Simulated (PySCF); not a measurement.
Compound: C₆H₄F₂.
Numbering: `[F:1][c:2]1[cH:3][cH:4][cH:5][cH:6][c:7]1[F:8]` (hydrogens: H9 on C3; H10 on C4; H11 on C5; H12 on C6)

The closed-shell ground state was solved at several levels (PySCF, density fitting, gas phase, non-relativistic). Geometry: PBE0-D3(BJ)/def2-TZVP; no solvent, vibrations or thermal averaging.

```tsv
level	basis functions	total energy (Eh)	HOMO (eV)	LUMO (eV)	gap (eV)	dipole (D)
B3LYP/pcJ-2	504	-430.9099	-7.14	-0.88	6.26	2.53
KT3/pcSseg-2	344	-437.0494	-6.26	-1.48	4.78	2.28
PBE0/pcSseg-2	344	-430.4229	-7.35	-0.67	6.68	2.49
PBE0/pcJ-2	504	-430.4388	-7.34	-0.67	6.67	2.50
B97-2/pcJ-2	504	-430.7599	-7.09	-0.70	6.39	2.48
B97-2/pcSseg-2	344	-430.7424	-7.09	-0.70	6.39	2.48
```

(1) What might wB97X-D/pcSseg-2 (344 basis functions) give for the same quantities?

(2) Over all these levels, which gives the widest orbital gap and which the narrowest?

(3) In the pcSseg-2 basis, how does the gap go with the fixed share of exact exchange?

(4) How far do the dipole and the HOMO energy spread over the levels?

Results:

(1) Total energy -430.7464 Eh, HOMO -9.10 eV, LUMO 1.08 eV, gap 10.18 eV, dipole 2.53 D.

(2) wB97X-D/pcSseg-2 (range-separated hybrid) has the widest, 10.18 eV, and KT3/pcSseg-2 (GGA) the narrowest, 4.78 eV. The two share the basis. From the narrowest to the widest the HOMO moves by -2.84 eV and the LUMO by +2.56 eV.

(3) KT3 (0 %) 4.78 eV; B97-2 (21 %) 6.39 eV; PBE0 (25 %) 6.68 eV. Each rise in the share widens the gap here.

(4) The dipole runs from 2.28 to 2.53 D (mean 2.47 D) and the HOMO from -9.10 to -6.26 eV.

The pairwise dispersion term of wB97X-D wasn't added to the energies; at a given geometry it leaves orbitals and properties as they are.

Wall-clock times with 12 atoms in the input: B97-2/pcSseg-2 NMR shielding, 45 s; KT3/pcSseg-2 NMR shielding, 54 s; wB97X-D/pcSseg-2 NMR shielding, 55 s; PBE0/pcSseg-2 NMR shielding, 69 s; B97-2/pcJ-2 indirect spin-spin coupling, 2.1 min; B3LYP/pcJ-2 indirect spin-spin coupling, 2.3 min; PBE0/pcJ-2 indirect spin-spin coupling, 2.4 min. They ran on 2 threads of Intel Xeon Platinum 8375C. The times give a sense of scale, and aren't a controlled comparison. The hosts were shared, so the times are rough.
